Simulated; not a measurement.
The numbers below are computed, except where a source is named.
Coulomb parameter of the 5f shell of the curium ion Cm2+ in the model configuration [Rn] 5f7 7p1, as a second difference U = [E(n + 1) + E(n - 1) - 2 E(n)] / (1)^2 with all orbitals relaxed. "Bare": the charge of the atom changes with n. "Screened": the 7p shell takes up the change at fixed total charge, which measures U(5f,5f) + U(7p,7p) - 2 U(5f,7p). Level of theory: scalar-relativistic Kohn-Sham, PBE, spin-unpolarised, spherical densities, finite nucleus; Fermi nuclear charge, rms radius 5.8153 fm (a radial shooting solver on a logarithmic mesh with Libxc functionals).

case	configuration	E - E(n) (eV)
start	[Rn] 5f7 7p1	0.000
bare +1	[Rn] 5f8 7p1	-17.263
bare -1	[Rn] 5f6 7p1	30.944
screened +1	[Rn] 5f8	-9.336
screened -1	[Rn] 5f6 7p2	14.671

U(bare) = 13.681 eV, U(screened by 7p) = 5.335 eV, against the Slater integral F0(5f,5f) = 20.608 eV with frozen orbitals.

Time and hardware: 5 timed runs behind this took 0.17 to 0.18 s of wall time each (median 0.17 s), on one thread (processor not recorded).
